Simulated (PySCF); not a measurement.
Isomers of C3H9N3Si2, one GFN2-xTB conformer each. Single-point energies are computed at PBE0/pcSseg-1 (PySCF, gas phase, no added dispersion term), electronic only.

Task: Rank them by PBE0/pcSseg-1 energy, lowest first (kJ/mol).
A. `[N:1]#[C:2][C@@H:3]1[CH2:4][Si@@H:5]1[SiH:6]([NH2:7])[NH2:8]` with C4–Si5–Si6–N7 107°, Si5–Si6–N7–H -61° and 163°, Si5–Si6–N8–H 169° and -52°
B. `[SiH3:1][CH2:2][SiH2:3][c:4]1[n:5][cH:6][n:7][nH:8]1` with Si1–C2–Si3–C4 -63°, C2–Si3–C4–N5 -18°
C. `[CH2:1]=[CH:2][N:3]([SiH3:4])[Si@H:5]([NH2:6])[C:7]#[N:8]` with C1–C2–N3–Si4 7°, C2–N3–Si5–N6 97°, N3–Si5–N6–H 67° and -80°

Result: C (0.0), A (45.4), B (87.6).

As drawn, the lowest has a C≡N group and a C=C bond outside aromatic rings, which the highest lacks; the highest has an aromatic ring and an N–N linkage, which the lowest lacks. GFN2-xTB itself gives, in the same order: 0.0, 124.9, 11.1. Both levels put the same isomer lowest; measured from each level's own lowest isomer, the values differ by up to 79.5 kJ/mol (N#C[C@@H]1C[Si@@H]1[SiH](N)N: 124.9 against 45.4).

Task: Which frontier levels, dipoles and rotational constants go with these structures?

Result: 
| SMILES | HOMO (eV, PBE0/pcSseg-1) | LUMO (eV) | dipole (D) | A, B, C (MHz) |
| --- | --- | --- | --- | --- |
| C=CN([SiH3])[Si@H](N)C#N | -6.61 | -0.45 | 4.21 | 1965, 1027, 763.8 |
| N#C[C@@H]1C[Si@@H]1[SiH](N)N | -7.22 | -0.92 | 3.69 | 2165, 1062, 802.9 |
| [SiH3]C[SiH2]c1ncn[nH]1 | -7.81 | -0.42 | 2.34 | 2635, 844.9, 709.5 |

Cost: 3 timed runs behind this (PBE0/pcSseg-1 NMR shielding; inputs of 17 atoms) took 58 s to 1.8 min of wall time each, on one thread of Arm Neoverse N1 or Intel Xeon at 2.5 GHz. The hosts were shared with other jobs.
